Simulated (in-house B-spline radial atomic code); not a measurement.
Ionisation energies along the 50-electron series, configuration [Kr] 4d10 4f4, as differences of self-consistent energies. NIST's values go from ground level to ground level; the uncertainty of those that are theory runs from under 0.1 % in few-electron ions to several per cent in heavy many-electron ones. Computed with a radial B-spline atomic code at the basis-set limit: non-relativistic Hartree-Fock, average of the configuration, point nuclei.

For ions that NIST doesn't list, the configuration is carried over from the isoelectronic series.

This level leaves out relativity, spin-orbit splitting included, which matters for heavy ions.

```
  ion  configuration after  ionisation energy (eV)  IE/(q+1)² (eV)  -ε less Coulomb ΔSCF (eV)
Rf54+        [Kr] 4d10 4f3                  3160.1          1.0447                     2.8721
Db55+        [Kr] 4d10 4f3                  3267.5          1.0419                     2.8787
Sg56+        [Kr] 4d10 4f3                  3376.7          1.0393                     2.8851
Bh57+        [Kr] 4d10 4f3                  3487.6          1.0368                     2.8913
Hs58+        [Kr] 4d10 4f3                  3600.2          1.0343                     2.8973
Mt59+        [Kr] 4d10 4f3                       ?               ?                          ?
Ds60+        [Kr] 4d10 4f3                  3830.6          1.0295                     2.9089
Rg61+        [Kr] 4d10 4f3                  3948.4          1.0271                     2.9145
Cn62+        [Kr] 4d10 4f3                  4067.8          1.0249                     2.9199
Fl64+        [Kr] 4d10 4f3                       ?               ?                          ?
Mc65+        [Kr] 4d10 4f3                  4436.5          1.0185                     2.9353
Lv66+        [Kr] 4d10 4f3                  4562.8          1.0164                     2.9402
Ts67+        [Kr] 4d10 4f3                       ?               ?                          ?
Og68+        [Kr] 4d10 4f3                  4820.5          1.0125                     2.9497
```

Task: Fill in the row of Mt59+.

Result: ionisation energy (eV): 3714.6; IE/(q+1)² (eV): 1.0318; -ε less Coulomb ΔSCF (eV): 2.9032.

Task: Fill in the row of Fl64+.

Result: ionisation energy (eV): 4311.9; IE/(q+1)² (eV): 1.0206; -ε less Coulomb ΔSCF (eV): 2.9303.

Task: Fill in the row of Ts67+.

Result: ionisation energy (eV): 4690.8; IE/(q+1)² (eV): 1.0144; -ε less Coulomb ΔSCF (eV): 2.945.

Run times: 28 timed runs behind this took 0.05 to 0.18 s of wall time each (median 0.08 s), on one thread (processor not recorded).
